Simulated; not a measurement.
Program: an electronic-structure code. Geometries: PBE0-D4/def2-TZVP. ΔE: electronic, gas phase. CCSD(T)/CBS is the MP2 limit (def2-TZVPP, def2-QZVPP) plus CCSD(T) − MP2 in def2-TZVPP, frozen cores. Functionals use def2-TZVPP. B3LYP here is the variant with VWN-RPA as its local correlation; programs differ in this. For Se outer-core shells are correlated without core-valence functions, which leaves a few kJ/mol of doubt a bond. Scalar relativity is left out up to krypton. Each species was taken in one conformer, which may not be the lowest.

Consider the ligand exchange at a B–O bond: `CBO[SiH2][SiH3]` + `OC=[Se]` → `CBOC=[Se]` + `O[SiH2][SiH3]`.

`CBO[SiH2][SiH3]`:

Z-matrix (Å, degrees):
```
C
B 1 1.565
H 1 1.097 2 109.1
H 1 1.093 2 115.6 3 -122.0
H 1 1.095 2 110.0 3 114.9
O 2 1.356 1 123.7 3 118.0
H 2 1.203 1 120.5 3 -61.4
Si 6 1.659 2 133.9 1 0.6
Si 8 2.344 6 111.1 2 -72.5
H 8 1.490 6 110.3 2 49.9
H 8 1.485 6 106.4 2 167.1
H 9 1.487 8 110.6 6 -57.8
H 9 1.489 8 109.4 6 -177.7
H 9 1.488 8 110.5 6 62.6
```

`OC=[Se]`:

```xyz
5

O     0.395    0.558    0.756
C    -0.223   -0.131   -0.194
Se   -1.961   -0.137   -0.424
H     1.349    0.420    0.703
H     0.439   -0.710   -0.841
```

`CBOC=[Se]`:

Z-matrix (Å, degrees):
```
C
B 1 1.550
H 1 1.094 2 109.8
H 1 1.097 2 108.2 3 115.0
H 1 1.090 2 115.4 3 -124.8
O 2 1.383 1 124.5 3 134.7
H 2 1.196 1 122.9 3 -41.4
C 6 1.323 2 130.6 1 22.5
Se 8 1.757 6 127.3 2 38.9
H 8 1.089 6 111.2 2 -144.9
```

`O[SiH2][SiH3]`:

```xyz
9

O    -2.063    0.000    0.181
Si   -0.687   -0.419   -0.636
Si    1.246    0.474    0.352
H    -2.128   -0.255    1.102
H    -0.535   -1.901   -0.717
H    -0.865    0.112   -2.010
H     2.454    0.021   -0.392
H     1.363    0.006    1.762
H     1.216    1.962    0.358
```

```tsv
level	ΔE (kJ/mol)	difference from CCSD(T)/CBS
PBE-D4	18.4	4.5
r2SCAN-D4	17.9	4.0
ωB97M-V	17.8	3.9
B2PLYP	15.9	2.0
PBE	17.6	3.7
r2SCAN	17.4	3.5
PBE0	17.5	3.6
B3LYP	17.3	3.4
HF/def2-TZVPP	17.5	3.6
MP2/def2-TZVPP	14.0	0.1
SCS-MP2/def2-TZVPP	15.4	1.5
CCSD/def2-TZVPP	15.8	1.9
CCSD(T)/def2-TZVPP	15.0	1.1
MP2/def2-QZVPP	13.6	-0.3
HF/CBS(def2)	18.3	4.4
MP2/CBS(def2)	12.9	-1.0
CCSD(T)/CBS	13.9	0
```

Largest T1 diagnostic among the species: 0.017.

CCSD(T)/CBS has its own doubt, a few kJ/mol and more with outer-core shells, so smaller differences from it don't rank the levels.

Wall times of runs on species here (5 to 14 atoms): PBE-D4/def2-TZVPP single point (4 runs), 1.4 to 3.7 s each; r2SCAN-D4/def2-TZVPP single point (4 runs), 3.1 to 7 s each; B97M-V/def2-TZVPP single point (3 runs), 6 to 14 s each; MP2/def2-QZVPP single point (4 runs), 9 to 51 s each; PBE0-D4/def2-TZVP relaxation (4 runs), 13 s to 3.9 min each; PBE0-D4/def2-TZVP vibrational analysis (3 runs), 39 s to 4.1 min each. They ran on 2 to 4 threads of various AMD EPYC, Arm Neoverse and Intel Xeon processors (where recorded). Some hosts were shared, so the times are rough. The program was a development build.
